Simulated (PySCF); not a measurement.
**Stationary points of AcH3**

Method: PySCF, PBE0, basis Ac Stuttgart RSC 1997 with ECP60, H def2-TZVP (scalar-relativistic core potentials, no spin–orbit coupling, density fitting).

Relaxations began from a few typed shapes. The search is not exhaustive: other isomers or separated fragments can lie lower, and high-lying points may rest on an excited occupation.

(1) Which is the lowest minimum found?
A. singlet C3v: Ac–H 2.178 Å (×3); H–Ac–H 106.3° (×3)
B. singlet D3h: Ac–H 2.206 Å (×3); H–Ac–H 120.0° (×3)

Results:

(1) A. The others lie at 15.3 (singlet D3h, a saddle point) kJ/mol above it.

Formally Ac is in oxidation state +3, with 0 electrons left for the f, d and s shells; the Mulliken f population is 0.16.

For the lowest minimum: spin–orbit coupling, left out here, can matter for elements this heavy.

Timing: of two timed runs behind this (inputs of 4 atoms), the shorter took 20 s of wall time and the longer 23 s, on 4 threads (processor not recorded).
